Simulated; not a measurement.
Someone proposes this structure and relaxes it. C2H8F2Si2 (intended: SMILES CC[SiH2][SiH](F)F), bond C1-C2 stretched by 0.9 A.

```xyz
14

C     -2.8595    -0.0941     0.0478
C     -0.5825     0.7283    -0.0395
Si     0.6423    -0.6851     0.0611
Si     2.7176     0.1326    -0.0243
F      2.9307     0.9688    -1.4728
F      3.8253    -1.1356     0.0626
H     -3.0569    -0.7775    -0.8057
H     -3.0395    -0.6338     1.0021
H     -3.5646     0.7614    -0.0135
H     -0.4205     1.2773    -0.9909
H     -0.4032     1.4205     0.8099
H      0.4535    -1.4105     1.3260
H      0.4302    -1.6007    -1.0696
H      2.9271     1.0484     1.1068
```
Charge 0, spin multiplicity 1.

Level of theory: PBE/def2-TZVP, restricted.

After 13 energy evaluations the energy has fallen by 305.0 kJ/mol and the intended bonds are there. Against the start: Newly counted as bonds: C1–C2 (2.42 → 1.54 Å). The end point (C1): minimum.

Final geometry:
```xyz
14

C     -2.3511     0.0425     0.0168
C     -0.9176     0.5917    -0.0339
Si     0.4102    -0.7554     0.0818
Si     2.5805     0.1563    -0.0043
F      2.7517     1.0058    -1.3698
F      3.6813    -1.0249    -0.0413
H     -2.5433    -0.6574    -0.8097
H     -2.5431    -0.4971     0.9559
H     -3.0913     0.8533    -0.0569
H     -0.7511     1.1520    -0.9684
H     -0.7524     1.3106     0.7855
H      0.2855    -1.5093     1.3734
H      0.2708    -1.7385    -1.0417
H      2.9699     1.0702     1.1126
```

Bonds are judged by distance (1.2 times the sum of covalent radii, 1.32 for bridging hydrogen, 1.5 where pieces are held stiffly; atoms across a flat four-ring of two O, N, S or halogen bridges, and doubly bridged s-block atoms, are not joined).
